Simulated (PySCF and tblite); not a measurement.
Results of a calculation; reference values are marked as such.
C₆H₁₁Br, numbered as in [Br:1][CH:2]1[CH2:3][CH2:4][CH2:5][CH2:6][CH2:7]1.

Conformers came from 90 starts (ETKDG and KDG, MMFF94s, GFN2-xTB); geometries are PBE0-D3(BJ)/def2-SVP. Weights use PBE0-D3(BJ)/def2-TZVP energies plus GFN2-xTB zero-point and thermal terms (modes under about 100 cm⁻¹ blended into free rotors). Symmetry numbers and mirror images are counted. Conformers within 4 kcal/mol (GFN2-xTB free energy) were kept, 5 at most. Codes: tblite and PySCF.

Rotational constants are equilibrium values for the commonest isotopes; dipoles come from the energy level named.

The 6-ring runs over atoms 2–3–4–5–6–7.

```json
{"conformer": "1", "shape": "6-ring chair (all substituents equatorial)", "symmetry": "Cs", "weight %": "68.3"}
{"conformer": "2", "shape": "6-ring chair (Br1 axial)", "symmetry": "Cs", "weight %": "31.7"}
```

Sets of constants, in random order:

```csv
set,A (MHz),B (MHz),C (MHz),abs μa (D),abs μb (D),abs μc (D)
P,4307,895,776,2.57,0.00,0.32
Q,3092,1171,1070,2.01,0.00,1.09
```

**Question.** Match each set to its conformer.

**Answer.** P is conformer 1, Q is conformer 2.

The run behind this (18 atoms in its input) needed 4.2 min (wall time) on one thread of Arm Neoverse V1. The host was shared with other jobs.
